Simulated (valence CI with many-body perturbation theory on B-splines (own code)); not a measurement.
The numbers below are computed, except where a source is named.
## A CI+MBPT run for Db74+

Level of theory: relativistic CI+MBPT: three valence electrons over a frozen Dirac-Fock core [Ar] 3d10, radial functions for each j: 11 s, 11 p, 9 d, 7 f, 5 g, 2 h, 1 i, with the one-electron correlation potential Σ1 (screened to all orders), the two-electron term Σ2, the three-electron term Σ3, Breit, model QED; selected single and double excitations, second order for the rest (own B-spline code, finite nucleus).

Command, and the settings that its task file holds:

```sh
python run_cv.py task.json out
```

```
atom Db  Z=105  mass_number=268  rms_radius_fm=5.9599
core [Ar] 3d10
valence 4s2 4p1
avg = 1
basis = L
breit = 1
cap = 40000
capref = 1200
cscale = 1
de = 0.0
dress = 0
eps = 2e-08
h = 0.27
hh = 1
l2 = 3
lcore = 6
maxit = 60
n2 = 5
natural = 1
nlev = 60
nno = [7, 7, 6, 5, 4, 2, 1]
nroot = 26
nsp = [4, 4, 3, 2, 1, 0, 0]
pt2 = 1
qed = 1
rpa = 1
s1 = 1
s2 = 1
s3 = 1
screen = 1
tol = 2e-05
```

(1) Roughly how long does this run take on one core of Arm Neoverse V2, and how much memory?

Log. The first blocks belong to the next ion, which gives the ionisation energy. Fields: 2J, parity (1 odd), roots, reference size, generating configurations, candidates as configurations/state functions, variational space P, stored matrix elements, Davidson steps; e2 is the range of second-order energies in hartree. The first line gives the box (bohr), its intervals, the orbitals and the steps of their self-consistent field. Window is the range of levels sought, series limit the energy at which the first omitted orbital would enter, core excitation an estimate of the first excitation out of the core, left out the lowest levels not solved, and shifts from estimates the range by which levels moved from their first estimate, all in cm⁻¹.

```
rmax 2.0 intervals 55 orbitals 81 references ['4s2 4p', '4s2 4d', '4s 4p2', '4s2 4f', '4s 4p 4d'] scf 2 t 1.2
2J=0 par=0 roots 2 ref 20 generators 2 cand 362/362 P 355/355 nnz 0 it 0
2J=0 par=0 roots 2 ref 20 generators 4 cand 27/27 P 379/379 nnz 0 it 0
   second order: generators 4 cand 3/3 e2 -0.00000 -0.00000
reference levels 722, estimated 261, window 16481112 1/cm; series limit 33690724, core excitation 29451967
2J=1 par=1 roots 7 ref 49 generators 10 cand 5874/9343 P 3572/5315 nnz 3.6e+06 it 5
2J=1 par=1 roots 7 ref 49 generators 15 cand 4122/6577 P 4253/6429 nnz 5.2e+06 it 4
   second order: generators 17 cand 3441/5463 e2 -0.00001 -0.00000
2J=1 par=0 roots 8 ref 44 generators 11 cand 5850/9336 P 4074/5968 nnz 4.2e+06 it 4
2J=1 par=0 roots 8 ref 44 generators 16 cand 3596/5912 P 5003/7504 nnz 6.5e+06 it 4
   second order: generators 21 cand 3711/6077 e2 -0.00001 -0.00000
2J=3 par=1 roots 11 ref 83 generators 12 cand 8039/18320 P 3918/7997 nnz 8.2e+06 it 5
2J=3 par=1 roots 11 ref 83 generators 21 cand 5495/12905 P 5204/11073 nnz 1.5e+07 it 5
   second order: generators 24 cand 4209/9829 e2 -0.00001 -0.00000
2J=3 par=0 roots 12 ref 71 generators 13 cand 8004/18297 P 3936/7999 nnz 7.8e+06 it 5
2J=3 par=0 roots 12 ref 71 generators 21 cand 5433/12869 P 5997/12861 nnz 1.9e+07 it 5
   second order: generators 26 cand 3372/8007 e2 -0.00002 -0.00000
2J=5 par=0 roots 13 ref 76 generators 14 cand 8807/23157 P 3675/8000 nnz 7.6e+06 it 5
2J=5 par=0 roots 13 ref 76 generators 23 cand 6351/17731 P 6601/16395 nnz 2.9e+07 it 6
   second order: generators 27 cand 4722/13214 e2 -0.00003 -0.00000
2J=5 par=1 roots 11 ref 90 generators 10 cand 7399/18697 P 3569/8000 nnz 7.8e+06 it 6
2J=5 par=1 roots 11 ref 90 generators 21 cand 6466/17698 P 5533/13258 nnz 2.1e+07 it 7
   second order: generators 25 cand 5870/16772 e2 -0.00002 -0.00001
2J=7 par=1 roots 7 ref 80 generators 9 cand 8516/23507 P 3495/7997 nnz 7.8e+06 it 4
2J=7 par=1 roots 7 ref 80 generators 17 cand 6224/18089 P 5257/12951 nnz 1.9e+07 it 4
   second order: generators 24 cand 5830/17825 e2 -0.00005 -0.00001
2J=7 par=0 roots 7 ref 59 generators 9 cand 8511/23486 P 3474/7997 nnz 7.5e+06 it 4
2J=7 par=0 roots 7 ref 59 generators 12 cand 6200/18047 P 5849/15038 nnz 2.5e+07 it 4
   second order: generators 20 cand 3825/11006 e2 -0.00003 -0.00001
2J=9 par=0 roots 3 ref 41 generators 6 cand 7403/20452 P 3406/7760 nnz 7.9e+06 it 4
2J=9 par=0 roots 3 ref 41 generators 8 cand 5261/15232 P 4541/11094 nnz 1.5e+07 it 4
   second order: generators 14 cand 5533/16936 e2 -0.00003 -0.00001
2J=9 par=1 roots 2 ref 55 generators 6 cand 7401/20403 P 2707/5607 nnz 3.9e+06 it 4
2J=9 par=1 roots 2 ref 55 generators 7 cand 5966/17350 P 3896/8854 nnz 9.5e+06 it 4
   second order: generators 12 cand 4777/14103 e2 -0.00004 -0.00002
2J=11 par=0 roots 1 ref 18 generators 1 cand 2503/6662 P 1812/3861 nnz 2.2e+06 it 4
2J=11 par=0 roots 1 ref 18 generators 2 cand 3405/9120 P 2268/5129 nnz 4.2e+06 it 4
   second order: generators 3 cand 2949/7852 e2 -0.00001 -0.00001
left out: unestimated 23967291, estimated 17546342, shifts from estimates -2 to 33
operators 2.1
```

The Davidson iterations converged.

The last digits are not significant, and no measured levels were compared; by estimate large intervals hold to a few tenths of a per cent, small ones and those within an open d or f shell to about a per cent.

```
Valence energy                            : -727.8472 hartree
Ionisation energy                         : 6385.8 eV (NIST: 6380 ± 90 eV (theoretical))
Reference configurations for the orbitals : 4s2 4p, 4s2 4d, 4s 4p2, 4s2 4f, 4s 4p 4d
Radial orbitals                           : 81
Box radius                                : 1.991 bohr
Largest variational space                 : 16395
Lowest levels                             : (4s^2 4p1/2) J=1/2 0.0, (4s 4p1/2^2) J=1/2 189.5, (4s^2 4p3/2) J=3/2 660.5, (4s 4p1/2 4p3/2) J=3/2 [a] 825.8, (4s 4p1/2 4p3/2) J=5/2 840.5, (4s 4p1/2 4p3/2) J=3/2 [b] 858.9, (4s 4p1/2 4p3/2) J=1/2 861.8, (4s^2 4d3/2) J=3/2 940.5, (4p1/2^2 4p3/2) J=3/2 1047.3, (4s^2 4d5/2) J=5/2 1063.1, (4s 4p1/2 4d3/2) J=3/2 [a] 1091.4, (4s 4p1/2 4d3/2) J=5/2 1105.7, (4s 4p1/2 4d3/2) J=1/2 1127.1, (4s 4p1/2 4d3/2) J=3/2 [b] 1131.7 eV
```

Levels are named by their leading jj configuration (3d3/2^4 stands for four electrons in 3d with j = 3/2), which in mixed levels can hold well under half, so a name can repeat and another be missing. Letters in brackets count levels of one name in rising energy.

Results:

(1) 94 s on 1 thread of Arm Neoverse V2, with other jobs on the host, peak memory 0.68 GiB.
